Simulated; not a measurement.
All-electron atom: Al in [Ne] 3s2 3p1.

Calculated with a radial shooting solver on a logarithmic mesh with Libxc functionals: non-relativistic Kohn-Sham, BP86, spin-unpolarised, spherical densities, point nucleus.

Energy parts (hartree):
total: -242.38239
kinetic: 241.98392
electron-nucleus: -578.65545
Hartree: 112.84099
exchange-correlation: -18.55184

Orbitals (lengths in bohr, moments of r in powers of bohr; <r^-3> diverges for s and p1/2; r(max) is where P^2 peaks):
1s: occ. 2; eigenvalue (hartree) -55.44419; r(max) 0.07867; <r^2> 0.01955; <r> 0.1205
2s: occ. 2; eigenvalue (hartree) -3.96352; r(max) 0.4980; <r^2> 0.4727; <r> 0.6278
2p: occ. 6; eigenvalue (hartree) -2.56589; <r^-3> 35.51; r(max) 0.4288; <r^2> 0.4637; <r> 0.6038
3s: occ. 2; eigenvalue (hartree) -0.28798; r(max) 2.081; <r^2> 7.579; <r> 2.547
3p: occ. 1; eigenvalue (hartree) -0.10357; <r^-3> 1.347; r(max) 2.641; <r^2> 14.10; <r> 3.425

The highest occupied level is 3p at -2.818 eV. Virial ratio -V/T = 2.00165.

Run time: the calculation behind this took 0.11 s of wall time on one thread (processor not recorded).
